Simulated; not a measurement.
Reactions of CH3AlBrF, SMILES `F[CH2][AlH][Br]`.

Program: an electronic-structure code. Geometries: PBE0-D4/def2-TZVP. ΔE: electronic, gas phase. CCSD(T)/CBS is the MP2 limit (def2-TZVPP, def2-QZVPP) plus CCSD(T) − MP2 in def2-TZVPP, frozen cores. This one scheme is used for every species. DFT in def2-TZVPP. For Br, Ge outer-core shells are correlated without core-valence functions, which leaves a few kJ/mol of doubt a bond. Scalar relativity is left out up to krypton. Each species was taken in one conformer, which may not be the lowest.

```csv
reaction,CCSD(T)/CBS(def2) (kJ/mol)
`F[CH2][AlH][Br]` + `N=CCl` → `FC/N=C/Cl` + `[AlH2][Br]`,5
`F[CH2][AlH][Br]` + CH₃NH₂ → `CNCF` + `[AlH2][Br]`,-7
`F[CH2][AlH][Br]` + H₂ → `[CH3][AlH][Br]` + H–F,-150
`F[CH2][AlH][Br]` + silanol → `F[CH2][AlH][O][SiH3]` + HBr,3
`F[CH2][AlH][Br]` + CH₃SH → `C[S][AlH][CH2]F` + HBr,?
`F[CH2][AlH][Br]` + HBr → `[Br][AlH][Br]` + fluoromethane,-191
`F[CH2][AlH][Br]` + `[NH2][GeH]1[O][SiH2]1` → `[NH2][AlH][Br]` + `F[CH2][GeH]1[O][SiH2]1`,-86
`F[CH2][AlH][Br]` + CH₄ → `C[CH2][AlH][Br]` + H–F,?
`F[CH2][AlH][Br]` + H₂O → `[OH][AlH][CH2]F` + HBr,?
`F[CH2][AlH][Br]` + H₂S → `[SH][AlH][Br]` + fluoromethane,-145
```

Fill in the missing values. (An estimate is asked.)

The calculation gave: `F[CH2][AlH][Br]` + CH₃SH → `C[S][AlH][CH2]F` + HBr: +52.5 kJ/mol; `F[CH2][AlH][Br]` + CH₄ → `C[CH2][AlH][Br]` + H–F: -66.5 kJ/mol; `F[CH2][AlH][Br]` + H₂O → `[OH][AlH][CH2]F` + HBr: +27.6 kJ/mol.

Largest T1 diagnostic: 0.014, for `[NH2][GeH]1[O][SiH2]1`.

Wall-clock times of runs on species here (2 to 11 atoms): PBE0-D4/def2-TZVPP single point (25 runs), 0.05 to 4.2 s each; PBE0-D4/def2-TZVP vibrational analysis (22 runs), 0.15 s to 2.2 min each. They ran on 2 to 4 threads of various AMD EPYC, Arm Neoverse and Intel Xeon processors (where recorded). Some hosts were shared, and the program was a development build.
